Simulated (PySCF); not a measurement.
## Ionisation energy of At(75+) by level of theory

At(75+) [Ne] → At(76+) [He] 2s2 2p5 [2p1/2^2 2p3/2^3, M_J = 3/2], as a difference of total energies. All numbers are calculated (PySCF 2.14, the two-component X2C-1e Hamiltonian, in an uncontracted even-tempered set (16 s from 65 bohr⁻², ratio 2.4; 13 p from 85 bohr⁻², ratio 2.4; 5 d from 290 bohr⁻², ratio 2.6; 4 f from 440 bohr⁻², ratio 2.6)). Correlated levels: nothing frozen; the 22 highest virtual spinors dropped. "Screened" scales the spin-orbit matrix elements by Boettger's factors to mimic the two-electron term; Breit and QED terms are absent.

```
                    method  ionisation energy (eV)
           GHF (spin-free)                 21969.8
          GMP2 (spin-free)                 21971.6
 GHF (screened spin-orbit)                 21240.0
GMP2 (screened spin-orbit)                 21241.7
```

For this ion Breit and QED terms and the two-electron picture change, all absent here, outweigh the correlation shift from GHF to GMP2.

The spin-free rows lack the spin-orbit shift.

For comparison: 21210 ± 100 eV (theoretical estimate listed by NIST; NIST Atomic Spectra Database, ionization energies).
